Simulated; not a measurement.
Neutral berkelium, configuration [Rn] 5f9 7s2. Calculated with a radial shooting solver on a logarithmic mesh with Libxc functionals: non-relativistic Kohn-Sham, PBE, spin-polarised, spherical densities, point nucleus; open shells are filled with parallel spins first (spin-orbit coupling, left out, can overturn this in heavy ions); relativity is left out, which matters for an element this heavy.

Radial electron density D(r) = 4 pi r^2 rho(r):

| r (bohr) | D(r) (e/bohr) | spin D(r) |
|---|---|---|
| 0.0007172 | 3.711 | 0.00000270 |
| 0.0009955 | 6.776 | 0.00000493 |
| 0.001382 | 12.11 | 0.00000880 |
| 0.001918 | 21.04 | 0.0000152 |
| 0.002642 | 34.69 | 0.0000249 |
| 0.003668 | 54.83 | 0.0000388 |
| 0.005091 | 80.38 | 0.0000554 |
| 0.007068 | 106.4 | 0.0000690 |
| 0.009811 | 123.7 | 0.0000697 |
| 0.01362 | 124.7 | 0.0000436 |
| 0.01891 | 117.6 | -0.0000424 |
| 0.02625 | 128.5 | -0.000334 |
| 0.03644 | 164.7 | -0.000948 |
| 0.05018 | 181.9 | 0.00173 |
| 0.06965 | 160.9 | 0.0369 |
| 0.09669 | 167.1 | 0.216 |
| 0.1342 | 173.9 | 0.725 |
| 0.1863 | 126.0 | 1.38 |
| 0.2587 | 133.7 | 1.15 |
| 0.3591 | 103.8 | 0.0459 |
| 0.4985 | 47.39 | 1.09 |
| 0.692 | 46.18 | 4.44 |
| 0.9529 | 27.83 | 5.25 |
| 1.323 | 13.80 | 3.07 |
| 1.836 | 7.222 | 0.928 |
| 2.549 | 2.185 | 0.123 |
| 3.539 | 0.7403 | 0.0123 |
| 4.912 | 0.4825 | -0.00445 |
| 6.819 | 0.1661 | -0.00613 |
| 9.467 | 0.02115 | -0.00150 |
| 13.14 | 0.0007634 | -0.0000880 |

D(r) has 5 maxima, at r = 0.0117, 0.0482, 0.120, 0.278, 0.649 bohr, and minima at 0.0197, 0.0785, 0.207, 0.549 bohr, inside which lie 1.89, 11.37, 31.14, 62.29 electrons.

Run time: the calculation behind this needed 0.29 s on one thread (processor not recorded).
